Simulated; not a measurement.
## Two structures, one formula

The two ends of one reaction step of CH7GaN2, closed shell (PBE0-D4/def2-TZVP).

A:

Ga1  (0.099, -0.054, -0.144)
N2  (1.806, -0.662, 0.063)
N3  (-0.513, 0.020, -1.858)
H4  (-0.007, -0.332, -2.653)
C5  (-1.002, 0.483, 1.382)
H6  (2.436, -0.830, -0.703)
H7  (2.297, -0.616, 0.938)
H8  (-1.472, 0.213, -2.088)
H9  (-2.051, 0.580, 1.099)
H10  (-0.666, 1.446, 1.774)
H11  (-0.927, -0.248, 2.189)
(Å)

B:

```
11
angstrom
Ga -0.5843 0.1023 -0.3652
N 1.4805 -0.5410 -0.4104
N -0.6311 -0.2435 -2.0721
H 1.3555 -0.7143 -1.4141
C -0.9631 0.6083 1.4817
H 2.2174 0.1391 -0.2703
H 1.7445 -1.4009 0.0545
H -1.5182 -0.0694 -2.5373
H -1.9938 0.9478 1.5884
H -0.2985 1.4152 1.7977
H -0.8088 -0.2436 2.1474
```

Basis: def2-TZVPP; cores frozen in the correlated methods. Filled d shells of the heavier atoms are correlated. The def2 sets are not built for correlating such inner shells, so the correlated values are less sure here. B3LYP uses VWN-RPA correlation.

**Question.** Which structure is lower at CCSD(T), and by how much? (Judge from chemistry; the value comes from the calculation.)

**Answer.** By the calculation: A, by 171.9 kJ/mol (electronic energy, against the other). By their contacts, A is CH₇GaN₂ ([CH3][Ga]([NH2])[NH2]) and B is CH₇GaN₂ ([CH3][Ga]([NH])[NH3]).

All methods give the same order:

| method | E(B) − E(A) (kJ/mol) |
| --- | --- |
| SPW92 | 155.3 |
| PBE-D4 | 151.4 |
| BLYP-D4 | 149.9 |
| r2SCAN-D4 | 166.7 |
| B97M-V | 165.5 |
| PBE0-D4 | 175.7 |
| B3LYP-D4 | 170.7 |
| r2SCAN0-D4 | 184.4 |
| BHLYP-D4 | 196.6 |
| CAM-B3LYP-D4 | 185.9 |
| wB97X-V | 189.1 |
| wB97M-V | 181.2 |
| B2PLYP | 168.5 |
| PBE-QIDH | 183.2 |
| RPA on PBE | 162.7 |
| HF | 227.6 |
| MP2 | 167.4 |
| CCSD | 184.8 |
| CCSD(T) | 171.9 |

No T1 diagnostic of these runs exceeds 0.017.

Labels in which every atom is bracketed show which atoms are joined, not bond orders.

For scale, one of the runs: CCSD(T)/def2-TZVPP, 239 basis functions, launched by `dft run in.yaml --threads 4 --pin off --events-out ev --progress --plain --max-ram 9574MiB`. The run took 2.2 min on 4 CPU threads of an Arm Neoverse V2 (shared host), with 4.7 GiB of host memory at its peak.
